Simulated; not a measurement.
Nudged elastic band run: BrCl2GeH3O

Input file:

```yaml
crystal:
  periodic: [false, false, false]
  atoms:
    - { symbol: Ge, position_ang: [-0.266054, -0.316385, -0.103266] }
    - { symbol: Cl, position_ang: [-0.408976, -0.080313, 2.064029] }
    - { symbol: O, position_ang: [1.402274, -0.233232, -0.566087] }
    - { symbol: H, position_ang: [1.838122, 0.590698, -0.220301] }
    - { symbol: Cl, position_ang: [-1.408553, 1.291516, -0.908033] }
    - { symbol: H, position_ang: [-0.833655, -1.684838, -0.481661] }
    - { symbol: Br, position_ang: [2.080354, 2.293866, 1.302864] }
    - { symbol: H, position_ang: [1.06269, 1.424389, 1.918354] }
basis:
  gaussian: { orbitals: def2-SVP }
hamiltonian:
  xc: lda
neb:
  order_check: false
  images: 5
  f_tol: 0.05
  max_iterations: 60
  final_atoms:
    - { symbol: Ge, position_ang: [-0.28226496, 0.45571887, -0.3514368] }
    - { symbol: Cl, position_ang: [1.87093377, -0.35970501, 2.38216505] }
    - { symbol: O, position_ang: [1.31385011, -0.17078063, -0.63342387] }
    - { symbol: H, position_ang: [1.74504911, -0.40155651, 0.23290008] }
    - { symbol: Cl, position_ang: [-0.92019676, 1.28733773, -2.19304347] }
    - { symbol: H, position_ang: [-1.33050069, -0.52804523, 0.19540215] }
    - { symbol: Br, position_ang: [-0.14029442, 2.21254628, 1.18575257] }
    - { symbol: H, position_ang: [1.20962584, 0.7901855, 2.1875833] }
  initial_path:
    images:
      - { positions_ang: [[-0.266054, -0.316385, -0.103266], [-0.408976, -0.080313, 2.064029], [1.402274, -0.233232, -0.566087], [1.838122, 0.590698, -0.220301], [-1.408553, 1.291516, -0.908033], [-0.833655, -1.684838, -0.481661], [2.080354, 2.293866, 1.302864], [1.06269, 1.424389, 1.918354]] }
      - { positions_ang: [[-0.17281005, -0.21404816, -0.07055205], [-0.26013163, -0.07485785, 2.2307478], [1.49346079, -0.13159377, -0.58019433], [1.90201109, 0.10582256, -0.39630158], [-1.30967461, 1.45199399, -0.83745676], [-0.77869594, -1.55383808, -0.50189403], [1.69913027, 2.31774249, 1.1646991], [0.89291207, 1.38447984, 1.99685084]] }
      - { positions_ang: [[-0.07956609, -0.11171133, -0.0378381], [-0.11128725, -0.0694027, 2.3974666], [1.58464759, -0.02995555, -0.59430166], [1.96590018, -0.37905288, -0.57230216], [-1.21079622, 1.61247197, -0.76688052], [-0.72373687, -1.42283817, -0.52212706], [1.31790654, 2.34161898, 1.0265342], [0.72313413, 1.34457068, 2.07534769]] }
      - { positions_ang: [[0.01367786, -0.00937449, -0.00512414], [0.03755712, -0.06394755, 2.56418541], [1.67583438, 0.07168268, -0.608409], [2.02978927, -0.86392832, -0.74830274], [-1.11191783, 1.77294996, -0.69630428], [-0.66877781, -1.29183825, -0.54236009], [0.9366828, 2.36549547, 0.8883693], [0.5533562, 1.30466151, 2.15384453]] }
      - { positions_ang: [[-0.08496975, 0.14565663, -0.1205617], [0.64868267, -0.16253337, 2.50351195], [1.55517296, -0.00913843, -0.61674729], [1.93487588, -0.70980438, -0.42123513], [-1.04801081, 1.61107922, -1.19521734], [-0.8893521, -1.03724058, -0.29643934], [0.5776904, 2.31451241, 0.98749706], [0.77211275, 1.13316951, 2.16509079]] }
      - { positions_ang: [[-0.18361735, 0.30068775, -0.23599925], [1.25980822, -0.26111919, 2.4428385], [1.43451153, -0.08995953, -0.62508558], [1.8399625, -0.55568045, -0.09416753], [-0.98410378, 1.44920847, -1.69413041], [-1.1099264, -0.7826429, -0.0505186], [0.21869799, 2.26352934, 1.08662481], [0.99086929, 0.9616775, 2.17633705]] }
      - { positions_ang: [[-0.28226496, 0.45571887, -0.3514368], [1.87093377, -0.35970501, 2.38216505], [1.31385011, -0.17078063, -0.63342387], [1.74504911, -0.40155651, 0.23290008], [-0.92019676, 1.28733773, -2.19304347], [-1.33050069, -0.52804523, 0.19540215], [-0.14029442, 2.21254628, 1.18575257], [1.20962584, 0.7901855, 2.1875833]] }
```

Launched with:

```bash
$ dft run input.yaml --threads 4 --pin off --max-ram 5120MiB --backend cpu --events-out ev --progress --plain --runs-dir out
```

Output, in part (warnings, iteration lines, the closing report on the highest movable image, with atoms numbered from 0):

```
NEB end point (image 0): max|allowed force component| = 1.761e-2 eV/Å (the criterion of neb.relax_end_points is 1.000e-2)
NEB end point (image 6): max|allowed force component| = 2.193e-2 eV/Å (the criterion of neb.relax_end_points is 1.000e-2)
NEB iter   1: max|band force component| = 1.390e2 eV/Å  barrier→ = 21.4363 eV  barrier← = 21.4170 eV  Δτ_max = 0.2000 Å  (213 SCF iters)
NEB iter   2: max|band force component| = 3.487e1 eV/Å  barrier→ = 4.3961 eV  barrier← = 4.3768 eV  Δτ_max = 0.2000 Å  (158 SCF iters)
NEB iter   3: max|band force component| = 2.120e1 eV/Å  barrier→ = 2.3965 eV  barrier← = 2.3771 eV  Δτ_max = 0.2000 Å  (152 SCF iters)
NEB iter   4: max|band force component| = 7.420e0 eV/Å  barrier→ = 1.3736 eV  barrier← = 1.3543 eV  Δτ_max = 0.2000 Å  (158 SCF iters)
NEB iter   5: max|band force component| = 4.413e0 eV/Å  barrier→ = 1.2072 eV  barrier← = 1.1878 eV  Δτ_max = 0.1475 Å  (150 SCF iters)
NEB iter   6: max|band force component| = 1.147e0 eV/Å  barrier→ = 1.1304 eV  barrier← = 1.1111 eV  Δτ_max = 0.1405 Å  (141 SCF iters)
NEB iter   7: max|band force component| = 3.730e-1 eV/Å  barrier→ = 1.1243 eV  barrier← = 1.1049 eV  CI = image 3  Δτ_max = 0.1986 Å  (133 SCF iters)
NEB iter   8: max|band force component| = 2.995e0 eV/Å  barrier→ = 1.1958 eV  barrier← = 1.1765 eV  CI = image 2  Δτ_max = 0.1003 Å  (138 SCF iters)
NEB iter   9: max|band force component| = 2.043e0 eV/Å  barrier→ = 1.1067 eV  barrier← = 1.0874 eV  CI = image 3  Δτ_max = 0.1930 Å  (141 SCF iters)
NEB iter  10: max|band force component| = 1.082e0 eV/Å  barrier→ = 1.1107 eV  barrier← = 1.0913 eV  CI = image 3  Δτ_max = 0.0807 Å  (138 SCF iters)
NEB iter  11: max|band force component| = 4.270e-1 eV/Å  barrier→ = 1.1084 eV  barrier← = 1.0890 eV  CI = image 3  Δτ_max = 0.0490 Å  (130 SCF iters)
NEB iter  12: max|band force component| = 2.803e-1 eV/Å  barrier→ = 1.1046 eV  barrier← = 1.0853 eV  CI = image 3  Δτ_max = 0.0636 Å  (131 SCF iters)
NEB iter  13: max|band force component| = 1.715e-1 eV/Å  barrier→ = 1.1024 eV  barrier← = 1.0831 eV  CI = image 3  Δτ_max = 0.1117 Å  (129 SCF iters)
NEB iter  14: max|band force component| = 1.919e-1 eV/Å  barrier→ = 1.1000 eV  barrier← = 1.0806 eV  CI = image 3  Δτ_max = 0.0562 Å  (130 SCF iters)
NEB iter  15: max|band force component| = 8.640e-1 eV/Å  barrier→ = 1.0967 eV  barrier← = 1.0774 eV  CI = image 3  Δτ_max = 0.0283 Å  (127 SCF iters)
NEB iter  16: max|band force component| = 1.088e-1 eV/Å  barrier→ = 1.0946 eV  barrier← = 1.0752 eV  CI = image 3  Δτ_max = 0.0563 Å  (132 SCF iters)
NEB iter  17: max|band force component| = 1.613e-1 eV/Å  barrier→ = 1.0917 eV  barrier← = 1.0724 eV  CI = image 3  Δτ_max = 0.0282 Å  (127 SCF iters)
NEB iter  18: max|band force component| = 9.791e-2 eV/Å  barrier→ = 1.0905 eV  barrier← = 1.0711 eV  CI = image 3  Δτ_max = 0.0282 Å  (130 SCF iters)
NEB iter  19: max|band force component| = 6.033e-2 eV/Å  barrier→ = 1.0893 eV  barrier← = 1.0699 eV  CI = image 3  Δτ_max = 0.0283 Å  (131 SCF iters)
NEB iter  20: max|band force component| = 1.181e-1 eV/Å  barrier→ = 1.0882 eV  barrier← = 1.0689 eV  CI = image 3  Δτ_max = 0.0141 Å  (130 SCF iters)
NEB iter  21: max|band force component| = 7.536e-2 eV/Å  barrier→ = 1.0877 eV  barrier← = 1.0684 eV  CI = image 3  Δτ_max = 0.0141 Å  (133 SCF iters)
NEB iter  22: max|band force component| = 3.836e-2 eV/Å  barrier→ = 1.0873 eV  barrier← = 1.0679 eV  CI = image 3  Δτ_max = 0.0141 Å  (131 SCF iters)
NEB iter  23: max|band force component| = 3.836e-2 eV/Å  barrier→ = 1.0869 eV  barrier← = 1.0675 eV  CI = image 3  Δτ_max = 0.0282 Å  (26 SCF iters)
NEB iter  24: max|band force component| = 7.586e-2 eV/Å  barrier→ = 1.0862 eV  barrier← = 1.0669 eV  CI = image 3  Δτ_max = 0.0563 Å  (26 SCF iters)
NEB iter  25: max|band force component| = 6.396e-2 eV/Å  barrier→ = 1.0857 eV  barrier← = 1.0664 eV  CI = image 3  Δτ_max = 0.0568 Å  (128 SCF iters)
NEB iter  26: max|band force component| = 1.637e-1 eV/Å  barrier→ = 1.0855 eV  barrier← = 1.0662 eV  CI = image 3  Δτ_max = 0.0281 Å  (128 SCF iters)
NEB iter  27: max|band force component| = 6.652e-2 eV/Å  barrier→ = 1.0854 eV  barrier← = 1.0661 eV  CI = image 3  Δτ_max = 0.0562 Å  (130 SCF iters)
NEB iter  28: max|band force component| = 1.402e-1 eV/Å  barrier→ = 1.0854 eV  barrier← = 1.0661 eV  CI = image 3  Δτ_max = 0.0282 Å  (130 SCF iters)
NEB iter  29: max|band force component| = 1.267e-1 eV/Å  barrier→ = 1.0854 eV  barrier← = 1.0660 eV  CI = image 3  Δτ_max = 0.0281 Å  (125 SCF iters)
NEB iter  30: max|band force component| = 5.163e-2 eV/Å  barrier→ = 1.0854 eV  barrier← = 1.0660 eV  CI = image 3  Δτ_max = 0.0562 Å  (114 SCF iters)
NEB iter  31: max|band force component| = 3.191e-2 eV/Å  barrier→ = 1.0854 eV  barrier← = 1.0660 eV  CI = image 3  Δτ_max = 0.0000 Å  (249 SCF iters)
Total energy: -153403.85681493 eV, -5637.4877570799 hartree
Atom 0 at     0.209033     0.201475     0.047960 Å, force     0.000878     0.001067    -0.000809 eV/Å
Atom 1 at    -0.437842     0.048004     2.437833 Å, force    -0.000991    -0.001336     0.001712 eV/Å
Atom 2 at     1.763951     0.084180    -0.785513 Å, force    -0.000749    -0.000537     0.000151 eV/Å
Atom 3 at     1.819683    -0.792286    -1.221303 Å, force     0.000749     0.000175    -0.000318 eV/Å
Atom 4 at    -1.270336     1.409640    -0.913720 Å, force     0.000141     0.000031    -0.000198 eV/Å
Atom 5 at    -0.344835    -1.245126    -0.025264 Å, force    -0.000222     0.000187     0.000047 eV/Å
Atom 6 at     1.328861     2.239553     1.178342 Å, force    -0.001158    -0.001152     0.000143 eV/Å
Atom 7 at     0.397687     1.340262     2.287565 Å, force     0.001352     0.001564    -0.000729 eV/Å
Dipole moment:     0.052867    -0.423709    -0.022517 e Å
```

The run converged. The band force fell under the threshold earlier too, but the program's further tests of the path sent the band on. A vibrational analysis at the climbing image gives one clearly imaginary mode, 223i cm⁻¹: a first-order saddle point. The orbitals stay closed-shell, which can raise the energy where a bond breaks towards radicals; this wasn't checked here.

Final band (atoms are numbered from 1 in the order of the input):

| image | path coordinate (Å) | energy (kcal/mol) | Ge1–Cl2 (Å) | Br7–H8 (Å) | Ge1–Br7 (Å) |
| --- | --- | --- | --- | --- | --- |
| 0 | 0.00 | 0.0 | 2.18 | 1.47 | 3.78 |
| 1 | 1.20 | 5.3 | 2.18 | 1.46 | 3.77 |
| 2 | 2.40 | 10.2 | 2.17 | 1.46 | 3.57 |
| 3 | 3.60 | 25.0 | 2.48 | 1.70 | 2.59 |
| 4 | 5.45 | 6.8 | 3.61 | 2.27 | 2.30 |
| 5 | 7.29 | 5.2 | 3.45 | 2.25 | 2.33 |
| 6 | 9.14 | 0.4 | 3.57 | 2.20 | 2.34 |

Run time: 110 s on 4 threads of Arm Neoverse V2 (shared host), peak memory 0.21 GiB.
